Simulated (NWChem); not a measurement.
|  | SMILES | formula | geometry optimised at |
|---|---|---|---|
| A | OB(C)O[SiH3] | CH7BO2Si | PBE0/def2-SVP |
| B | O[Si](O)(F)F | SiH2O2F2 | PBE0/def2-SVP |
| C | [CH3][Al]([OH])[Cl] | CH4AlClO | B3LYP/6-31G* (spherical d) |
| D | [F][Al]([F])[Cl] | AlClF2 | PBE0/def2-SVP |

Rank by dipole moment, lowest first, as NWChem gives it at PW91/6-31G*. Flexible species stand in one conformer each, which need not be the lowest.

D (0.10 D), B (0.35 D), C (1.03 D), A (1.57 D)
